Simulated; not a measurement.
Gas-phase electronic energies from the program, PBE0-D4/def2-TZVP geometries. CCSD(T)/CBS adds triple-zeta CCSD(T) − MP2 to the extrapolated MP2 energy (def2 sets, frozen cores). This one scheme is used for every species. Each species was taken in one conformer, which may not be the lowest.

Reaction (cleavage of the Si–Al bond): `C[SiH](C)[AlH2]` + `S[SiH2]Cl` → `C[SiH](C)S[SiH2]Cl` + `[AlH3]`

`C[SiH](C)[AlH2]`:

```xyz
13

C    -0.022   -1.055   -1.467
Si   -0.402    0.216   -0.129
C    -0.760   -0.655    1.503
Al    1.340    1.945    0.071
H     0.148   -0.572   -2.433
H     0.874   -1.630   -1.220
H    -0.852   -1.757   -1.580
H    -1.653    0.937   -0.537
H    -1.591   -1.357    1.392
H     0.111   -1.216    1.849
H    -1.026    0.063    2.283
H     1.589    2.719    1.443
H     2.243    2.363   -1.174
```

`S[SiH2]Cl`:

```xyz
6

S     0.895   -1.212    0.798
Si   -0.162    0.475    0.068
Cl   -2.048    0.010   -0.598
H     1.053   -1.765   -0.417
H     0.546    1.097   -1.072
H    -0.284    1.394    1.219
```

`C[SiH](C)S[SiH2]Cl`:

Z-matrix (Å, degrees):
```
C
Si 1 1.862
H 1 1.092 2 110.7
H 1 1.094 2 110.2 3 120.1
H 1 1.092 2 110.8 3 -120.1
C 2 1.865 1 111.9 3 -59.9
S 2 2.168 1 109.8 3 65.2
H 2 1.487 1 110.2 3 177.3
H 6 1.094 2 108.9 1 -63.5
H 6 1.092 2 111.8 1 55.4
H 6 1.092 2 111.6 1 177.2
Si 7 2.106 2 102.1 1 -89.2
Cl 12 2.065 7 113.1 2 57.2
H 12 1.479 7 106.8 2 175.6
H 12 1.479 7 112.5 2 -62.2
```

`[AlH3]`:

Cartesian coordinates in Å:
```
Al 0.000 0.000 0.000
H 1.281 0.635 0.686
H -1.431 0.201 0.653
H 0.150 -0.836 -1.339
```

```
             species  CCSD(T)/CBS(def2) energy (Eh)
   `C[SiH](C)[AlH2]`                     -612.61135
         `S[SiH2]Cl`                    -1148.50980
`C[SiH](C)S[SiH2]Cl`                    -1517.37305
            `[AlH3]`                     -243.78045
```

(1) Work out ΔE.

Largest T1 diagnostic among the species: 0.010.

Results:

(1) ΔE = (-1517.37305) + (-243.78045) − (-612.61135) − (-1148.50980) = -0.03235 Eh = -0.88 eV.

The D4 term adds −0.19 eV with B3LYP and −0.11 eV with PBE0; it sums over pairs of atoms, weighted by their polarisabilities, and B3LYP, whose exchange is more repulsive, gets the larger term. From PBE to PBE0 (25 % exact exchange), in def2-TZVPP and without D4, ΔE moves by −0.06 eV.

B3LYP here is the variant with VWN-RPA as its local correlation; programs differ in this.

Wall-clock times of runs on species here (4 to 15 atoms): PBE0-D4/def2-TZVPP single point (4 runs), 0.35 to 12 s each on 2 to 4 threads, plus one NVIDIA H100 GPU for one of the runs; CCSD(T)/def2-TZVPP single point (4 runs), 0.85 s to 1.9 min each on 2 to 4 threads, plus one NVIDIA H100 GPU for one of the runs; PBE0-D4/def2-TZVP relaxation (4 runs), 1.1 to 54 s each on 2 to 4 threads, plus one NVIDIA H100 GPU for one of the runs; PBE0-D4/def2-TZVP vibrational analysis (3 runs), 6 s to 3.6 min each on 2 to 4 threads. They ran on AMD EPYC 7R13 or Arm Neoverse V1 (where recorded). Some hosts and some GPUs were shared, and the program was a development build.
